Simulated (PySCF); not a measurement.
Harmonic spectrum computed at PBE0 in the RSC97/def2-TZVP basis family (core potentials from Rb on, PySCF, no spin–orbit coupling):

| symmetry | ω (cm⁻¹) | IR (km/mol) |
| --- | --- | --- |
| a1 | 517 | 103 |
| b2 | 1309 | 740 |
| a1 | 1333 | 259 |

Which molecule gave it? In each, all ligands are bound to the one heavy central atom.
A. HgH₂ (singlet)
B. BkH₂ (octet)
C. MdH₂ (doublet)
D. PbH₂ (singlet)

C. It has C2v symmetry with Md–H 2.022 Å (×2).

Cost: 4 timed runs behind this (inputs of 3 atoms) needed 3 to 64 s of wall time each, on 2 to 4 threads of Intel Xeon 6975P-C (Granite Rapids), where recorded. Some hosts were shared with other jobs, which can slow a run.
